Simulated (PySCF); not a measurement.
Ga(H)(F)2(NH3) (F₂GaH₄N), SMILES N.[F][GaH][F] (of its parts, which are bonded in the computed structure), neutral, multiplicity 1. Atoms are numbered in the order given.

```xyz
8

Ga     0.2612     0.3453     0.0000
H      0.5185     1.8775     0.0000
F      0.5657    -0.6142     1.4642
F      0.5657    -0.6142    -1.4642
N     -1.7821    -0.1124     0.0000
H     -2.4638     0.6467     0.0000
H     -1.9293    -0.6934     0.8287
H     -1.9293    -0.6934    -0.8287
```

Geometry: ωB97X-D3(BJ)/def2-SVP.

These are TDDFT-CAM-B3LYP/def2-SVPD (PySCF 2.14.0) values and carry that method's errors.

Vertical excitations. Isolated molecule, no solvent. State labels are in the subgroup Cs.

Computed excitation energies, oscillator strengths and character:
```csv
state,symmetry,energy (eV),λ (nm),f,main pairs
S1,A',8.01,155,0.126,HOMO→LUMO 90 %
S2,A',8.52,146,0.122,HOMO→LUMO+1 80 %
S3,A",8.74,142,0.009,"HOMO→LUMO+2 47 %, HOMO−1→LUMO 29 %, HOMO−1→LUMO+1 10 %"
S4,A',8.78,141,0.117,HOMO−2→LUMO 76 %
S5,A",8.93,139,0.048,"HOMO−3→LUMO 33 %, HOMO−1→LUMO 33 %, HOMO→LUMO+2 12 %, HOMO−3→LUMO+1 6 %"
S6,A",9.13,136,0.065,"HOMO→LUMO+2 27 %, HOMO−3→LUMO 26 %, HOMO−1→LUMO 22 %, HOMO−3→LUMO+1 13 %"
S7,A',9.32,133,0.202,"HOMO→LUMO+3 56 %, HOMO−2→LUMO+1 29 %"
S8,A",9.34,133,0.043,"HOMO−1→LUMO+1 56 %, HOMO−3→LUMO+1 19 %"
S9,A',9.39,132,0.120,"HOMO−2→LUMO+1 49 %, HOMO→LUMO+3 34 %"
S10,A",9.60,129,0.019,"HOMO−3→LUMO+1 39 %, HOMO−3→LUMO 27 %, HOMO−1→LUMO+1 9 %, HOMO−2→LUMO+2 6 %"
T1,A',7.45,166,0,"HOMO→LUMO 43 %, HOMO→LUMO+1 24 %, HOMO→LUMO+3 12 %"
T2,A',7.61,163,0,"HOMO→LUMO+1 53 %, HOMO→LUMO 33 %"
T3,A",8.26,150,0,HOMO→LUMO+2 84 %
T4,A',8.42,147,0,HOMO−2→LUMO 64 %
```
Triplets are in the Tamm–Dancoff approximation, which puts them higher than full response would, so one can lie above its singlet here.
